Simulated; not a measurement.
[Fe(1,2-C2B9H11)2]2- (C₄H₂₂B₁₈Fe²⁻), relaxed as a triplet with UKS r2SCAN-D4/def2-SVP, starting from the r2SCAN-D4/def2-SVP geometry of the charge -2 singlet. Force threshold 0.03 eV/Å.

Single mean-field runs in def2-SVP are fitted with def2-universal-jkfit. A multiply charged anion in the gas phase is held together partly by the finite basis. Removing one electron lowers the energy by 0.21 eV at PBE0-D4/def2-TZVP, so it isn't bound. The highest occupied level of the charge -2 triplet lies above zero (up to 2.68 eV). The electron is either unbound and held by the finite basis, or the level is raised by self-interaction error. At r2SCAN-D4/def2-SVP a singlet of charge -2 lies 0.88 eV below the triplet, each at its own geometry.

Start:

```xyz
45

Fe    0.001    0.002    0.001
C     1.570    1.236   -0.304
B     0.646   -0.878   -1.788
B     3.426   -0.041   -1.918
B     1.858    0.033   -2.756
B     2.414    1.403   -1.795
B     3.185   -0.994   -0.426
C     0.802    0.813   -1.665
B     3.215    0.780   -0.353
B     1.466   -1.532   -0.348
B     2.001   -0.132    0.614
B     2.340   -1.459   -1.923
H     1.351    2.218    0.121
H    -0.226   -1.377   -2.462
H     4.474    0.013   -2.526
H     1.699    0.203   -3.943
H     2.590    2.512   -2.239
H     4.095   -1.641    0.051
H     0.099    1.529   -2.097
H     4.032    1.488    0.190
H     1.239   -2.636    0.123
H     2.183   -0.049    1.807
H     2.620   -2.454   -2.562
C    -0.801   -0.811    1.666
B    -1.999    0.136   -0.613
B    -3.427    0.036    1.915
B    -3.211   -0.781    0.349
B    -2.411   -1.405    1.792
B    -2.344    1.458    1.926
C    -1.566   -1.233    0.302
B    -1.861   -0.036    2.756
B    -1.468    1.535    0.352
B    -0.649    0.880    1.791
B    -3.186    0.993    0.426
H    -0.097   -1.526    2.097
H    -2.178    0.056   -1.808
H    -4.476   -0.021    2.522
H    -4.025   -1.489   -0.197
H    -2.586   -2.515    2.233
H    -2.629    2.450    2.566
H    -1.344   -2.214   -0.124
H    -1.703   -0.208    3.943
H    -1.244    2.640   -0.116
H     0.221    1.379    2.469
H    -4.097    1.640   -0.051
```

Q: Estimate the energy that the relaxation releases and the steps that it takes.

A: 66.9 kJ/mol, in 15 steps; 2.7 min on 2 threads of AMD EPYC 7R13 on a shared host and a share (18 GiB) of an NVIDIA H100 80GB HBM3. The force fell under the threshold at step 5, but the optimiser went on and released 0.168 eV more. No frequencies were taken in this run, so the end may be a saddle point.

Q: Does the start keep its bonding and symmetry?

A: By distances, no bond broke or formed. The bond that changes most is Fe1–C30, from 2.02 to 2.27 Å (atoms count from 1). Point group C2h at the start, Ci at the end, both within 0.05 Å.

Q: Predict the relaxed structure.

A: 
```tsv
atom	x (Å)	y (Å)	z (Å)
Fe1	0.000	-0.001	0.000
C2	1.799	1.316	-0.430
B3	0.775	-0.814	-1.839
B4	3.575	-0.044	-2.004
B5	1.982	0.055	-2.816
B6	2.625	1.436	-1.899
B7	3.299	-0.976	-0.487
C8	0.983	0.878	-1.691
B9	3.400	0.800	-0.447
B10	1.582	-1.481	-0.400
B11	2.129	-0.033	0.519
B12	2.455	-1.434	-1.975
H13	1.544	2.279	0.017
H14	-0.116	-1.253	-2.533
H15	4.616	-0.045	-2.624
H16	1.808	0.214	-4.002
H17	2.831	2.521	-2.386
H18	4.194	-1.633	0.004
H19	0.279	1.604	-2.106
H20	4.242	1.477	0.097
H21	1.381	-2.578	0.098
H22	2.302	0.099	1.711
H23	2.704	-2.440	-2.608
C24	-0.984	-0.879	1.691
B25	-2.129	0.033	-0.519
B26	-3.575	0.045	2.004
B27	-3.401	-0.799	0.447
B28	-2.627	-1.436	1.898
B29	-2.454	1.433	1.976
C30	-1.800	-1.316	0.429
B31	-1.982	-0.057	2.816
B32	-1.581	1.481	0.401
B33	-0.774	0.812	1.840
B34	-3.298	0.978	0.488
H35	-0.281	-1.607	2.105
H36	-2.302	-0.097	-1.711
H37	-4.616	0.046	2.624
H38	-4.243	-1.474	-0.098
H39	-2.834	-2.521	2.385
H40	-2.702	2.439	2.609
H41	-1.546	-2.279	-0.018
H42	-1.809	-0.216	4.002
H43	-1.379	2.577	-0.096
H44	0.117	1.251	2.533
H45	-4.193	1.636	-0.003
```
Bond lengths: 36 × B–B 1.76 to 1.81 Å; 12 × B–C 1.68 to 1.75 Å; 6 × B–Fe 2.15 to 2.20 Å; 4 × C–Fe 2.14 to 2.27 Å; 2 × C–C 1.56 Å; 18 × B–H 1.21 to 1.22 Å; 4 × C–H 1.09 Å.
